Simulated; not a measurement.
Results of a calculation; reference values are marked as such.
Species: N V. Configuration: [He] 3s1 (not the ground configuration). Code: a radial shooting solver on a logarithmic mesh with Libxc functionals. Model: Dirac Kohn-Sham, exchange-only LDA, spin-unpolarised, spherical densities, finite nucleus; Fermi nuclear charge, rms radius 2.5582 fm.

Normalised radial functions P(r) = r R(r) (large component), r in bohr:

| r | 1s1/2 | 3s1/2 |
|---|---|---|
| 0.01397 | 0.4456 | 0.0688 |
| 0.01747 | 0.5438 | 0.0839 |
| 0.02186 | 0.6597 | 0.1017 |
| 0.02735 | 0.7941 | 0.1222 |
| 0.03394 | 0.9412 | 0.1445 |
| 0.04246 | 1.1095 | 0.1696 |
| 0.05312 | 1.2890 | 0.1957 |
| 0.06646 | 1.4705 | 0.2208 |
| 0.08315 | 1.6401 | 0.2416 |
| 0.1032 | 1.7747 | 0.2535 |
| 0.1291 | 1.8620 | 0.2516 |
| 0.1615 | 1.8727 | 0.2279 |
| 0.2021 | 1.7876 | 0.1754 |
| 0.2508 | 1.6080 | 0.0922 |
| 0.3138 | 1.3327 | -0.0277 |
| 0.3925 | 1.0011 | -0.1723 |
| 0.4911 | 0.6655 | -0.3171 |
| 0.6144 | 0.3802 | -0.4212 |
| 0.7625 | 0.1854 | -0.4346 |
| 0.954 | 0.0699 | -0.3150 |
| 1.193 | 0.0196 | -0.0530 |
| 1.493 | 0.0038 | 0.2941 |
| 1.853 | 0.0005 | 0.5957 |
| 2.318 | 0.0000 | 0.7375 |
| 2.9 | 0.0000 | 0.6466 |
| 3.629 | 0.0000 | 0.4076 |
| 4.54 | 0.0000 | 0.1789 |
| 5.634 | 0.0000 | 0.0545 |
| 7.049 | 0.0000 | 0.0098 |

1s1/2: eigenvalue -490.67 eV, 0 radial nodes, <r> = 0.229 bohr, 90 % of the charge inside 0.410 bohr. 3s1/2: eigenvalue -36.570 eV, 2 radial nodes at r = 0.299, 1.24 bohr, <r> = 2.48 bohr, 90 % of the charge inside 3.58 bohr.

Run time: the calculation behind this needed 0.03 s of wall time on one thread (processor not recorded).
